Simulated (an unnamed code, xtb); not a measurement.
One start, two levels: [F3OSi]− (intended: bonds O1–Si2, Si2–F3, Si2–F4, Si2–F5), bond O1-Si2 stretched by 0.5 A.

```xyz
5

O      0.1743     1.6666    -1.2496
Si     0.0047     0.0573    -0.0454
F     -1.4671    -0.3812     0.4979
F      0.7920     0.0562     1.3857
F      0.4959    -1.3990    -0.5886
```
Charge -1, spin multiplicity 1.

With GFN2-xTB (xtb) the first stationary point (minimum) lies 72.0 kcal/mol below the start; the intended bonds are there; point group C3v.

Q: What does PBE0/def2-TZVPD, restricted in the unnamed code give from the same start?

A: The same connectivity: the first stationary point (minimum) lies 63.6 kcal/mol below the start; the intended bonds are there; point group C3v.
Distances (Å): O1–Si2 1.533, Si2–F3 1.621, Si2–F4 1.621, Si2–F5 1.621; angles (°): O1–Si2–F3 117.4, O1–Si2–F4 117.4, O1–Si2–F5 117.4, F3–Si2–F4 100.5, F3–Si2–F5 100.5, F4–Si2–F5 100.5.  Bonds are judged by distance (1.2 times the sum of covalent radii, 1.32 for bridging hydrogen, 1.5 where pieces are held stiffly; atoms across a flat four-ring of two O, N, S or halogen bridges, and doubly bridged s-block atoms, are not joined).
